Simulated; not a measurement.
The numbers below are computed, except where a source is named.
Problem. Neutral californium, configuration [Rn] 5f10 7s2. Level of theory: scalar-relativistic Kohn-Sham, Slater X-alpha with alpha = 0.728, spin-polarised, spherical densities, finite nucleus; open shells are filled with parallel spins first (spin-orbit coupling, left out, can overturn this in heavy ions); Fermi nuclear charge, rms radius 5.84 fm (estimated from 0.836 A^(1/3) + 0.57 fm) (a radial shooting solver on a logarithmic mesh with Libxc functionals). Some entries of the table are withheld. Estimate them.

orbital  occ.  eigenvalue (eV)  r(max) (bohr)  <1/r> (bohr^-1)
1s down     1        -135493.3       0.007216            137.9
1s up       1        -135493.3       0.007216            137.9
2s up       1        -25985.24        0.04371            32.58
2s down     1        -25985.21        0.04371            32.58
2p up       3        -21095.13        0.03805            26.22
2p down     3        -21095.10        0.03805            26.22
3s up       1        -6695.548         0.1242            11.94
3s down     1        -6694.982         0.1242            11.94
3p up       3        -5357.277         0.1286            10.17
3p down     3        -5356.685         0.1286            10.17
3d up       5        -4303.920         0.1054            9.362
3d down     5        -4303.439         0.1054            9.363
4s up       1        -1767.268         0.2756            5.234
4s down     1        -1766.847         0.2756            5.233
4p up       3        -1330.773         0.2976            4.524
4p down     3        -1330.379         0.2976            4.524
4d up       5        -929.7739         0.3000            4.085
4d down     5        -929.3372         0.3000            4.085
4f up       7        -518.8469         0.2570            3.748
4f down     7        -518.2413         0.2571            3.749
5s up       1        -403.2636         0.5628            2.414
5s down     1        -401.3536         0.5622            2.418
5p up       3        -263.8590         0.6288            2.059
5p down     3        -261.4847         0.6280            2.064
5d up       5        -127.9751         0.7030            1.725
5d down     5        -125.2312         0.7016            1.729
6s up       1         -57.1571          1.183            1.024
6s down     1         -54.6174          1.185            1.016
6p up       3         -24.7411          1.436           0.7872
6p down     3         -22.8946          1.447           0.7736
5f up       7              (1)            (2)            1.149
7s up       1          -3.7103          3.216           0.3228
7s down     1          -3.4763          3.309           0.3120
5f down     3              (3)            (4)            1.127

Solution. 
(1) 5f up eigenvalue (eV): -5.1650
(2) 5f up r(max) (bohr): 0.8685
(3) 5f down eigenvalue (eV): -2.5365
(4) 5f down r(max) (bohr): 0.8681

The run behind this took 0.29 s of wall time on one thread (processor not recorded).
